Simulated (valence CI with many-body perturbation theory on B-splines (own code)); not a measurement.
Pa XXVI: calculated level list

Level of theory: configuration interaction combined with many-body perturbation theory (CI+MBPT): six valence electrons over a frozen Dirac-Fock core [Kr] 4d10 4f14, radial functions for each j: 9 s, 9 p, 8 d, 6 f, 3 g, 1 h, with the one-electron correlation potential Σ1 (screened to all orders), the two-electron term Σ2, the three-electron term Σ3, Breit, model QED; selected single and double excitations, second order for the rest, scaled by the run's own slope (own B-spline code, finite nucleus).

No measured spectrum was set against this ion. As an estimate, levels hold to about 250 cm⁻¹ or 0.2 % of their energy and the worst to 1 %, as in measured heavy ions of charge 2 to 7; those with d or f electrons hold less well. Among the levels kept, up to 280 cm⁻¹ of a level comes from second order outside the variational space, and about a tenth of that is noise between levels of different J, which matters for small intervals. The list stops below the first excitations out of the core.

Levels 1 to 15 of 15, with energies above the lowest level, (5s^2 5p1/2^2 5p3/2^2) J=2. "Leading %" is the weight of the configuration and term that name the level; weights of strongly mixed levels are sums over their largest components and can fall short. In the jj column 3d3/2^4 stands for four electrons in 3d with j = 3/2. Lifetimes count E1, E2, E3, M1 and M2 decay at the calculated energies, and are blank where another channel may lead or the interval is too uncertain; long ones can be off by a factor of two.

| No. | Configuration | Term | J | E (eV) | Leading % | Lifetime | Second component | Leading jj |
| --- | --- | --- | --- | --- | --- | --- | --- | --- |
| 1 | 5s2 5p4 | 3P | 2 | 0.00 | 69 |  | 30 % 5s2 5p4 1D | 5s^2 5p1/2^2 5p3/2^2 (99 %) |
| 2 | 5s2 5p4 | 1S | 0 | 5.25 | 62 | 290 ms | 37 % 5s2 5p4 3P | 5s^2 5p1/2^2 5p3/2^2 (99 %) |
| 3 | 5s2 5p4 | 3P | 1 | 60.74 | 99 | 405 ns |  | 5s^2 5p1/2 5p3/2^3 (99 %) |
| 4 | 5s2 5p4 | 1D | 2 | 63.37 | 69 | 722 ns | 30 % 5s2 5p4 3P | 5s^2 5p1/2 5p3/2^3 (99 %) |
| 5 | 5s2 5p3 5d | 3D° | 2 | 98.80 | 31 | 123 ps | 20 % 5s2 5p3 5d 3F° | 5s^2 5p1/2^2 5p3/2 5d3/2 (98 %) |
| 6 | 5s2 5p3 5d | 3P° | 0 | 100.39 | 59 | 69.9 ns | 28 % 5s2 5p3 5d 5D° | 5s^2 5p1/2^2 5p3/2 5d3/2 (98 %) |
| 7 | 5s2 5p3 5d | 3D° | 1 | 100.42 | 29 | 57.4 ps | 28 % 5s2 5p3 5d 3P° | 5s^2 5p1/2^2 5p3/2 5d3/2 (96 %) |
| 8 | 5s2 5p3 5d | 3F° | 3 | 100.97 | 28 | 15.9 ns | 20 % 5s2 5p3 5d 3D° | 5s^2 5p1/2^2 5p3/2 5d3/2 (94 %) |
| 9 | 5s2 5p3 5d | 3F° | 4 | 110.70 | 48 | 122 μs | 28 % 5s2 5p3 5d 5D° | 5s^2 5p1/2^2 5p3/2 5d5/2 (99 %) |
| 10 | 5s2 5p3 5d | 3P° | 2 | 111.28 | 29 | 18.6 ps | 16 % 5s2 5p3 5d 1D° | 5s^2 5p1/2^2 5p3/2 5d5/2 (86 %) |
| 11 | 5s2 5p3 5d | 3D° | 3 | 118.57 | 38 | 2.69 ps | 19 % 5s2 5p3 5d 1F° | 5s^2 5p1/2^2 5p3/2 5d5/2 (91 %) |
| 12 | 5s2 5p3 5d | 3D° | 1 | 120.26 | 32 | 4.82 ps | 30 % 5s2 5p3 5d 3P° | 5s^2 5p1/2^2 5p3/2 5d5/2 (92 %) |
| 13 | 5s2 5p4 | 3P | 0 | 126.28 | 62 | 167 ns | 36 % 5s2 5p4 1S | 5s^2 5p3/2^4 (98 %) |
| 14 | 5s 5p5 | 3P° | 2 | 128.17 | 82 | 3.42 ps | 5 % 5s2 5p3 5d 5D° | 5s 5p1/2^2 5p3/2^3 (82 %) |
| 15 | 5s 5p5 | 1P° | 1 | 134.64 | 47 | 2.24 ps | 37 % 5s 5p5 3P° | 5s 5p1/2^2 5p3/2^3 (83 %) |

The ionisation energy to 5s2 5p3 2P°_3/2 of the next ion comes out as 739.37 eV (NIST: 760 ± 40 eV (theoretical)). All 15 levels together are meant to be complete up to 136.92 eV.

The run behind this needed 7.3 min of wall time on one thread of Intel Xeon at 2.3 GHz. The host was shared, so the time is rough.
